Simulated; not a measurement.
Species: Ar+. Configuration: [Ne] 3s2 3p5.

Calculated with a radial shooting solver on a logarithmic mesh with Libxc functionals: scalar-relativistic Kohn-Sham, LDA (Slater exchange, VWN5 correlation), spin-polarised, spherical densities, point nucleus; open shells are filled with parallel spins first.

Energy parts (eV):
part                      energy
total                 -14346.672
kinetic                14411.915
electron-nucleus      -34055.734
Hartree                 6085.128
exchange-correlation    -787.981

Orbitals (lengths in bohr, moments of r in powers of bohr; r(max) is where P^2 peaks; r(90%) holds 90 % of the orbital's charge):
| orbital | occ. | eigenvalue (eV) | r(max) | <r^4> | r(90%) | <r> |
|---|---|---|---|---|---|---|
| 1s up | 1 | -3124.594 | 0.05621 | 0.0002546 | 0.153 | 0.08595 |
| 1s down | 1 | -3124.361 | 0.05620 | 0.0002545 | 0.153 | 0.08594 |
| 2s up | 1 | -309.9262 | 0.3395 | 0.07542 | 0.649 | 0.4156 |
| 2s down | 1 | -309.6805 | 0.3395 | 0.07522 | 0.649 | 0.4154 |
| 2p up | 3 | -243.9025 | 0.2805 | 0.06641 | 0.626 | 0.3773 |
| 2p down | 3 | -243.5980 | 0.2806 | 0.06619 | 0.625 | 0.3772 |
| 3s up | 1 | -37.1193 | 1.161 | 7.738 | 2.06 | 1.367 |
| 3s down | 1 | -36.0849 | 1.162 | 7.924 | 2.07 | 1.372 |
| 3p up | 3 | -22.6517 | 1.256 | 14.39 | 2.41 | 1.547 |
| 3p down | 2 | -21.6994 | 1.259 | 15.15 | 2.44 | 1.561 |

The highest occupied level is 3p down at -21.699 eV. Spin moment in Bohr magnetons: 1.

Run time: the run behind this needed 0.1 s of wall time on one thread (processor not recorded).
